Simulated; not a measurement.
Correlation energies from several functionals, in hartree. Species: Zn [Ar] 3d10 4s2; Al3+ [Ne]; Br2+ [Ar] 3d10 4s2 4p3; Yb+ [Xe] 4f14 6s1; C3+ [He] 2s1. Calculated with a radial shooting solver on a logarithmic mesh with Libxc functionals: non-relativistic Kohn-Sham, PBE, spin-polarised, spherical densities, point nucleus. Every spin shell is full or empty, so the densities are truly spherical. Functionals are evaluated on that one density, not self-consistently.

[
 {"functional": "PW92", "Zn": "-2.6529", "Al3+": "-0.84882", "Br2+": "-3.0374", "Yb+": "-7.0709", "C3+": "-0.20312"},
 {"functional": "VWN5", "Zn": "-2.6653", "Al3+": "-0.85320", "Br2+": "-3.0520", "Yb+": "-7.1007", "C3+": "-0.20411"},
 {"functional": "Wigner", "Zn": "-1.5846", "Al3+": "-0.53211", "Br2+": "-1.6903", "Yb+": "-3.7066", "C3+": "-0.11268"},
 {"functional": "Chachiyo", "Zn": "-2.6119", "Al3+": "-0.83373", "Br2+": "-2.9919", "Yb+": "-6.9899", "C3+": "-0.19951"},
 {"functional": "LYP", "Zn": "-1.4303", "Al3+": "-0.42118", "Br2+": "-1.6039", "Yb+": "-3.7084", "C3+": "-0.071329"},
 {"functional": "P86", "Zn": "-1.5954", "Al3+": "-0.43152", "Br2+": "-1.8308", "Yb+": "-4.6211", "C3+": "-0.061342"},
 {"functional": "AM05", "Zn": "-2.4416", "Al3+": "-0.76592", "Br2+": "-2.8080", "Yb+": "-6.6431", "C3+": "-0.17775"},
 {"functional": "TPSS", "Zn": "-1.4054", "Al3+": "-0.38603", "Br2+": "-1.6123", "Yb+": "-4.1023", "C3+": "-0.054570"},
 {"functional": "r2SCAN", "Zn": "-1.4339", "Al3+": "-0.37547", "Br2+": "-1.6274", "Yb+": "-4.1865", "C3+": "-0.054809"},
 {"functional": "B95", "Zn": "-1.6757", "Al3+": "-0.45319", "Br2+": "-1.9432", "Yb+": "-5.0918", "C3+": "-0.073136"},
 {"functional": "Tao-Mo", "Zn": "-1.3362", "Al3+": "-0.34649", "Br2+": "-1.5377", "Yb+": "-4.0067", "C3+": "-0.039256"}
]

Run times: 5 timed runs behind this took 0.07 to 0.28 s of wall time each (median 0.17 s), on one thread (processor not recorded).
